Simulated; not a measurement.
The oxygen ion O2+, 6 electrons, occupied as [He] 2s2 2p2 (the NIST ground configuration).

Method: non-relativistic Kohn-Sham, LDA (Slater exchange, Perdew-Zunger correlation), spin-polarised, spherical densities, point nucleus; open shells are filled with parallel spins first; computed with a radial shooting solver on a logarithmic mesh with Libxc functionals.

Energy parts (eV):
part                     energy
total                 -1978.340
kinetic                1970.872
electron-nucleus      -4489.993
Hartree                 727.446
exchange-correlation   -186.665

Orbitals (lengths in bohr, moments of r in powers of bohr; <r^-3> diverges for s and p1/2; r(max) is where P^2 peaks):
orbital,occ.,eigenvalue (eV),r(max),<1/r>,<r^4>,<r^-3>
1s up,1,-553.8068,0.1301,7.577,0.007786,-
1s down,1,-551.8239,0.1299,7.596,0.007656,-
2s up,1,-59.5747,0.8309,1.420,2.819,-
2s down,1,-55.2762,0.8431,1.381,3.167,-
2p up,2,-45.0729,0.7311,1.326,3.106,7.412
2p down,0,-40.5241,0.7512,1.283,3.796,6.942
3s up,0,-14.3482,2.733,0.4567,181.6,-
3s down,0,-13.7024,2.836,0.4397,209.0,-
3p up,0,-11.2637,2.974,0.4080,284.7,1.045
3p down,0,-10.6884,3.132,0.3914,341.6,0.9777

The highest occupied level is 2p up at -45.073 eV. The spin density at the nucleus is -0.0902 e/bohr^3 (1s -0.6971, 2s 0.6069), a Fermi contact field of -4.73 T. Virial ratio -V/T = 2.00379. Summed over all electrons, <r^2> = 5.099 bohr^2, which gives a Langevin (diamagnetic) susceptibility term of -4.04 x 10^-6 cm^3/mol. For comparison, the ionisation energy in NIST's Atomic Spectra Database is 54.936 eV (semi-empirical). In exact Kohn-Sham theory the highest level is minus the ionisation energy, but local and semilocal functionals leave it too shallow, through self-interaction and a potential that decays too fast; potentials with the right tail come closer. Spin moment in Bohr magnetons: 2.

Run time: the run behind this took 0.1 s of wall time on one thread (processor not recorded).
